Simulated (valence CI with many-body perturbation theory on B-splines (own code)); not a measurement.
Ds CV: calculated level list

Computed by valence CI with perturbative core correlation (CI+MBPT): four valence electrons over a frozen Dirac-Fock core [He], a basis of 11 s, 11 p, 10 d, 8 f, 5 g, 2 h functions for each j, with the one-electron correlation potential Σ1 (screened to all orders), the two-electron term Σ2, the three-electron term Σ3, Breit, model QED; selected single and double excitations, second order for the rest, scaled by the run's own slope (own B-spline code, finite nucleus).

No measured spectrum was set against this ion. As an estimate, large intervals hold to a few tenths of a per cent, small ones and those within an open d or f shell to about a per cent. Among the levels kept, up to 1600 cm⁻¹ of a level comes from second order outside the variational space, and about a tenth of that is noise between levels of different J, which matters for small intervals.

Levels 91 to 100 of 100, with energies above the lowest level, (2s^2 2p1/2^2) J=0. "Leading %" is the weight of the configuration and term that name the level; weights of strongly mixed levels are sums over their largest components and can fall short. In the jj column 3d3/2^4 stands for four electrons in 3d with j = 3/2.

```tsv
No.	Configuration	Term	J	E (eV)	Leading %	Second component	g	Leading jj
91	2s2p²4f	³F°	3	40871	27	21 % 2s2p²4f ³G°	1.029	2s 2p1/2^2 4f7/2 (100 %)
92	2p⁴	³P	0	42201	66	34 % 2p⁴ ¹S		2p3/2^4 (100 %)
93	2s²2p3p	³D	3	42383	99		1.273	2s^2 2p3/2 3p3/2 (99 %)
94	2s²2p3p	¹P	1	42385	55	37 % 2s²2p3p ³S	1.276	2s^2 2p3/2 3p3/2 (99 %)
95	2s²2p3p	³P	2	42438	66	33 % 2s²2p3p ¹D	1.272	2s^2 2p3/2 3p3/2 (99 %)
96	2s²2p3p	¹S	0	42489	66	33 % 2s²2p3p ³P		2s^2 2p3/2 3p3/2 (99 %)
97	2s²2p3d	³D°	2	42529	52	21 % 2s²2p3d ¹D°	1.001	2s^2 2p3/2 3d3/2 (98 %)
98	2s²2p3d	³F°	3	42539	53	38 % 2s²2p3d ¹F°	1.011	2s^2 2p3/2 3d3/2 (98 %)
99	2s²2p3d	³P°	1	42549	53	39 % 2s²2p3d ³D°	1.012	2s^2 2p3/2 3d3/2 (98 %)
100	2s²2p3d	³P°	0	42566	98			2s^2 2p3/2 3d3/2 (98 %)
```

Timing: the calculation behind this took 2 min of wall time on one thread of Arm Neoverse V2. The host was shared, so the time is rough.
